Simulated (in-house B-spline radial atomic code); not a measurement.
Successive ionisation energies of lawrencium; each step leads to the configuration of the next row (after the last: [Ne] 3s2 3p1/2(2) 3p3/2(2)). Dirac energy differences include first-order Breit, QED and recoil terms. NIST's values go from ground level to ground level; the uncertainty of those that are theory runs from under 0.1 % in few-electron ions to several per cent in heavy many-electron ones. Computed with a radial B-spline atomic code at the basis-set limit: Dirac-Hartree-Fock, jj configuration that fills j = l - 1/2 first, finite nuclei.

A number in brackets counts the electrons of a j subshell.

| ion | configuration | ionisation energy (eV) | tabulated value (eV) | tabulated kind | computed minus tabulated (eV) | highest orbital | largest mean radius (bohr) |
| --- | --- | --- | --- | --- | --- | --- | --- |
| Lr74+ | [Ar] 3d10 4s1 | 6388.2 | 6390 | tabulated theory | -2 | 4s1/2 | 0.23915 |
| Lr75+ | [Ar] 3d10 | ? | ? | tabulated theory | ? | ? | ? |
| Lr76+ | [Ar] 3d3/2(4) 3d5/2(5) | 10117.6 | 10110 | tabulated theory | 8 | 3d5/2 | 0.1312 |
| Lr77+ | [Ar] 3d3/2(4) 3d5/2(4) | 10315.3 | 10310 | tabulated theory | 5 | 3d5/2 | 0.13069 |
| Lr78+ | [Ar] 3d3/2(4) 3d5/2(3) | 10514.7 | 10520 | tabulated theory | -5 | 3d5/2 | 0.13018 |
| Lr79+ | [Ar] 3d3/2(4) 3d5/2(2) | 10715.6 | 10720 | tabulated theory | -4 | 3d5/2 | 0.12967 |
| Lr80+ | [Ar] 3d3/2(4) 3d5/2(1) | 10918.1 | 10920 | tabulated theory | -2 | 3d5/2 | 0.12917 |
| Lr81+ | [Ar] 3d3/2(4) | 11475.1 | 11470 | tabulated theory | 5 | 3d3/2 | 0.12867 |
| Lr82+ | [Ar] 3d3/2(3) | ? | ? | tabulated theory | ? | ? | ? |
| Lr83+ | [Ar] 3d3/2(2) | 11905.0 | 11910 | tabulated theory | -5 | 3d3/2 | 0.12755 |
| Lr84+ | [Ar] 3d3/2(1) | 12122.6 | 12120 | tabulated theory | 3 | 3d3/2 | 0.127 |
| Lr85+ | [Ne] 3s2 3p6 | ? | ? | tabulated theory | ? | ? | ? |
| Lr86+ | [Ne] 3s2 3p1/2(2) 3p3/2(3) | 12898.0 | 12890 | tabulated theory | 8 | 3p3/2 | 0.12597 |

(1) Fill in the row of Lr75+.

(2) Fill in the row of Lr82+.

(3) Fill in the row of Lr85+.

(4) Where is the largest jump?

Answers

(1) ionisation energy (eV): 9921.4; tabulated value (eV): 9920; computed minus tabulated (eV): 1; highest orbital: 3d5/2; largest mean radius (bohr): 0.13171.

(2) ionisation energy (eV): 11689.2; tabulated value (eV): 11680; computed minus tabulated (eV): 9; highest orbital: 3d3/2; largest mean radius (bohr): 0.12811.

(3) ionisation energy (eV): 12711.8; tabulated value (eV): 12710; computed minus tabulated (eV): 2; highest orbital: 3p3/2; largest mean radius (bohr): 0.12645.

(4) From Lr74+ to Lr75+, by a factor of 1.55 (6388.2 to 9921.4 eV); the highest orbital goes from 4s1/2 to 3d5/2.

Timing: 14 timed runs behind this needed 0.16 to 0.91 s of wall time each (median 0.28 s), on one thread (processor not recorded).
